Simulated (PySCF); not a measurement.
## Unknown compound

The spectra below were simulated for a compound C$_{3}$H$_{9}$O$_{2}$PSi$_{2}$.

1H NMR (300 MHz, computed): δ 4.31 (m, 2H), 3.99 (m, 2H), 2.31 (s, 3H), 0.78 (m, 2H).

13C{1H} NMR (computed): δ 254.6, 214.1, 23.4.

Theory: NMR shieldings at PBE0/pcSseg-1/GIAO, GFN2-xTB structure, in PySCF 2.14 (rapidly exchanging positions averaged, in vacuum, one conformer, non-relativistic).

Referencing at the same level of theory: 1H and 13C against TMS.

**Question.** Deduce the structure.

**Answer.** 
1. 3 carbon signals for 3 carbons: no two carbons are equivalent.
2. Carbon types of the structure: 2 × C, 1 × CH3, leaving 6 H on heteroatoms.
3. δC 254.6: carbonyl carbon.
4. δC 214.1: ketone carbonyl carbon; the double bond to the heteroatom, with no lone-pair donor beside it, deshields it most.
5. δC 23.4: methyl carbon α to a carbonyl; α to the electron-withdrawing carbonyl group.
6. δH 4.31: hydrogen on a silicon bonded to P, Si.
7. δH 3.99: hydrogen on a silicon bonded to C, Si.
8. δH 2.31: hydrogen on a methyl carbon α to a carbonyl; α to C=O.
9. δH 0.78: hydrogen on a phosphorus bonded to Si.

These data were computed for SMILES O=C(C(C)=O)[SiH2][SiH2]P.

The shifts were computed for this structure.

Splittings by 31P in the carbon and heteronuclear signals aren't shown, as no couplings were computed. Shifts are as computed. Against solution values, carbons near 30 ppm lie about +3 ppm off and those near 130 ppm about +5 ppm. Of 1211 compounds with measured shifts, 218 miss one by over three times the rms of a fit or turn the order of signals round; such compounds aren't used in these exercises. No couplings were computed; multiplicities are counted from neighbouring protons, with m where these are inequivalent, close in shift, in a saturated or five-membered ring or joined by F or P, and br s for small geminal =CH2 splittings.

Run time: the PBE0/pcSseg-1 NMR shielding run behind this (17 atoms in its input) needed 48 s of wall time on one thread of Arm Neoverse V1, with a peak memory of 0.92 GiB. The host was shared with other jobs, which can slow a run.
